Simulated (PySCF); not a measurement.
## Computed structure and properties of RaF2(H2O)

System: RaF2(H2O) (singlet); start: released along the symmetry-breaking force (C2v). Method: PySCF 2.14.0, RKS r2SCAN, Ra CRENBL with ECP78, F def2-SVP, O def2-SVP, H def2-SVP; non-relativistic Hamiltonian with scalar-relativistic core potentials where named; density fitting; no spin-orbit coupling.

Input of the relaxation:

```python
mol = gto.M(atom='''
Ra     0.00908     0.01571     0.00000
F      2.32684     0.20904     0.00000
F     -0.98002     2.12072     0.00000
O     -1.50118    -2.59676    -0.00000
H     -1.80073    -3.11493     0.75917
H     -1.80073    -3.11493    -0.75917''',
    basis={'Ra': 'CRENBL', 'F': 'def2-SVP', 'O': 'def2-SVP', 'H': 'def2-SVP'},
    ecp={'Ra': 'CRENBL'},
    charge=0, spin=0)
mf = dft.RKS(mol, xc='R2SCAN')
mf.grids.atom_grid = (50, 194)
mf = mf.density_fit()  # fitting sets: Ra AutoAux, F def2-universal-JKFIT, O def2-universal-JKFIT, H def2-universal-JKFIT
mf.conv_tol = 1e-08; mf.max_cycle = 55
mf.kernel(dm0)  # dm0: converged density of the start geometry
# quasi-Newton relaxation in Cartesian coordinates to a largest gradient under 0.00045 Eh/bohr
```

Run from Python with OMP_NUM_THREADS=2; the lines above give its settings. Where DIIS fails, smearing, a level shift and second-order steps follow.
It took 22 s on 2 threads of Arm Neoverse V1, on a shared host, from the converged density of the start.

Course of the relaxation:

```csv
step,energy above end (eV),largest force component within the symmetry (eV/Å)
0,0.0035,0.043
1,0.0032,0.032
2,0.0029,0.020
3,0.0025,0.022
4,0.0014,0.048
5,-0.0002,0.084
6,0.0000,0.049
7,0.0000,0.006
```

Relaxed geometry (Cs):

```xyz
6

Ra   -0.0416    0.0414    0.0000
F     2.2823    0.1643    0.0000
F    -0.9364    2.1820    0.0000
O    -1.5174   -2.5932    0.0000
H    -1.7668   -3.1378    0.7595
H    -1.7668   -3.1378   -0.7595
```

```tsv
contact	Å
Ra1–F2 (F)	2.327
Ra1–F3 (F)	2.320
Ra1–O4 (H2O)	3.020
```

On the finer grid (75, 302):

- HOMO: -5.49 eV
- LUMO: -1.37 eV
- Dipole about the centre of mass: 10.87 D
- Set of Mulliken populations of Ra1 outside the core potential: s 2.08, p 6.14, d 0.71
- D3(BJ) dispersion energy (not in the energies): -0.017 eV

```
atom  Mulliken (e)  Löwdin (e)  spin (e)
 Ra1          1.07        0.87      0.00
  F2         -0.58       -0.50      0.00
  F3         -0.58       -0.50      0.00
  O4         -0.31       -0.09      0.00
  H5          0.20        0.11      0.00
  H6          0.20        0.11      0.00
```

No frequency check is given for this geometry.

Taking off one F (charge -1, singlet; the rest: singlet) in vacuum, both parts rigid, costs 8.56 eV; the small basis without counterpoise inflates it. Most of it is the attraction of opposite charges; other ways to part are cheaper, and one spin state was tried for the rest.

Rigid scan of F along the line from its metal:

(distance to F2 (Å), energy (eV)): (2.03, 0.809), (2.13, 0.315), (2.23, 0.070), (2.33, 0.000), (2.43, 0.050), (2.53, 0.186), (2.73, 0.584), (3.03, 1.281), (3.43, 2.155), (3.93, 3.006)

Taking off one H2O (charge 0, singlet; the rest: singlet) in vacuum, both parts rigid, costs 0.61 eV; the small basis without counterpoise inflates it.

Rigid scan of H2O along the line from its metal:

```tsv
distance to O4 (Å)	energy (eV)
2.72	0.108
2.82	0.041
2.92	0.009
3.02	0.000
3.12	0.006
3.22	0.023
3.42	0.073
3.72	0.159
4.12	0.259
4.62	0.352
```

One start shape was tried, so this needn't be the lowest isomer.
